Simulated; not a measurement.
All-electron atom: the californium ion Cf64+ in [Ar] 3d10 4s2 4p4.

Method: non-relativistic Kohn-Sham, TPSS, spin-polarised, spherical densities, point nucleus; open shells are filled with parallel spins first (spin-orbit coupling, left out, can overturn this in heavy ions); meta-GGA in the generalised Kohn-Sham scheme; relativity is left out, which matters for an element this heavy; computed with a radial shooting solver on a logarithmic mesh with Libxc functionals.

Energy parts (Ry):
| part | energy |
|---|---|
| total | -52635.5248 |
| kinetic | 52631.6634 |
| electron-nucleus | -113257.5445 |
| Hartree | 8637.3245 |
| exchange-correlation | -646.9682 |

Orbitals (lengths in bohr, moments of r in powers of bohr; r(max) is where P^2 peaks; r(90%) holds 90 % of the orbital's charge):
| orbital | occ. | eigenvalue (Ry) | r(max) | <r^4> | <r^2> | r(90%) |
|---|---|---|---|---|---|---|
| 1s up | 1 | -8711.835 | 0.01024 | 2.538e-07 | 0.0003176 | 0.0274 |
| 1s down | 1 | -8711.620 | 0.01024 | 2.538e-07 | 0.0003176 | 0.0274 |
| 2s up | 1 | -1764.817 | 0.05525 | 0.00003893 | 0.004834 | 0.0983 |
| 2s down | 1 | -1764.734 | 0.05525 | 0.00003892 | 0.004834 | 0.0983 |
| 2p up | 3 | -1720.620 | 0.04274 | 0.00002403 | 0.003543 | 0.0872 |
| 2p down | 3 | -1720.450 | 0.04274 | 0.00002403 | 0.003543 | 0.0872 |
| 3s up | 1 | -650.4077 | 0.1471 | 0.001118 | 0.02768 | 0.226 |
| 3s down | 1 | -650.2791 | 0.1471 | 0.001116 | 0.02766 | 0.226 |
| 3p up | 3 | -629.5675 | 0.1375 | 0.0009544 | 0.02508 | 0.218 |
| 3p down | 3 | -629.3836 | 0.1376 | 0.0009530 | 0.02507 | 0.218 |
| 3d up | 5 | -591.7566 | 0.1068 | 0.0005878 | 0.01873 | 0.194 |
| 3d down | 5 | -591.5635 | 0.1068 | 0.0005871 | 0.01873 | 0.194 |
| 4s up | 1 | -329.7578 | 0.2980 | 0.01357 | 0.09964 | 0.418 |
| 4s down | 1 | -328.7109 | 0.2981 | 0.01362 | 0.09975 | 0.419 |
| 4p up | 3 | -320.1279 | 0.2920 | 0.01298 | 0.09666 | 0.415 |
| 4p down | 1 | -319.1056 | 0.2920 | 0.01301 | 0.09675 | 0.415 |

The highest occupied level is 4p down at -4341.7 eV. For comparison, the ionisation energy in NIST's Atomic Spectra Database is 4494 eV (theoretical). In exact Kohn-Sham theory the highest level is minus the ionisation energy, but local and semilocal functionals leave it too shallow, through self-interaction and a potential that decays too fast; potentials with the right tail come closer. The electron density at the nucleus is 6.822e+05 e/bohr^3. Spin moment in Bohr magnetons: 2.

The calculation behind this took 0.11 s of wall time on one thread (processor not recorded).
